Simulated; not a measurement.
Reaction (formal exchange of groups at a Ga–O bond): `C[O][Ga]([Cl])[Cl]` + `O=COC[SiH3]` → `[SiH3][Ga]([Cl])[Cl]` + `COCOC=O`

Program: an electronic-structure code. Geometries: PBE0-D4/def2-TZVP. ΔE: electronic, gas phase. CCSD(T)/CBS adds triple-zeta CCSD(T) − MP2 to the extrapolated MP2 energy (def2 sets, frozen cores). Functionals use def2-TZVPP. For Ga outer-core shells are correlated without core-valence functions, which leaves a few kJ/mol of doubt a bond. Scalar relativity is left out up to krypton. Each species was taken in one conformer, which may not be the lowest.

| level | ΔE (kJ/mol) |
| --- | --- |
| ωB97X-V | 41.7 |
| CCSD/CBS(def2) | 47.1 |

Task: What does CCSD(T)/CBS give? (Estimate.)

Result: The calculation gave: +48.1 kJ/mol. The listed levels differ from it by -6.4, -1.0 kJ/mol.

Largest T1 diagnostic among the species: 0.015.

In def2-TZVPP, CCSD(T) changes the Hartree–Fock value by +7.4 kJ/mol (the triples alone add +1.1 kJ/mol) and MP2 changes it by +17.1 kJ/mol. The D4 term adds +3.3 kJ/mol with B3LYP and +1.6 kJ/mol with PBE0; it sums over pairs of atoms, weighted by their polarisabilities, and B3LYP, whose exchange is more repulsive, gets the larger term.

B3LYP here is the variant with VWN-RPA as its local correlation; programs differ in this.

CCSD(T)/CBS has its own doubt, a few kJ/mol and more with outer-core shells, so smaller differences from it don't rank the levels.

Wall times of runs on species here (7 to 12 atoms): PBE0-D4/def2-TZVPP single point (4 runs), 1 to 5 s each on 2 to 4 threads; PBE0-D4/def2-TZVP vibrational analysis (3 runs), 37 s to 3.2 min each on 2 to 4 threads, plus one NVIDIA H100 GPU for one of the runs. They ran on various AMD EPYC and Intel Xeon processors (where recorded). Some hosts and some GPUs were shared, and the program was a development build.
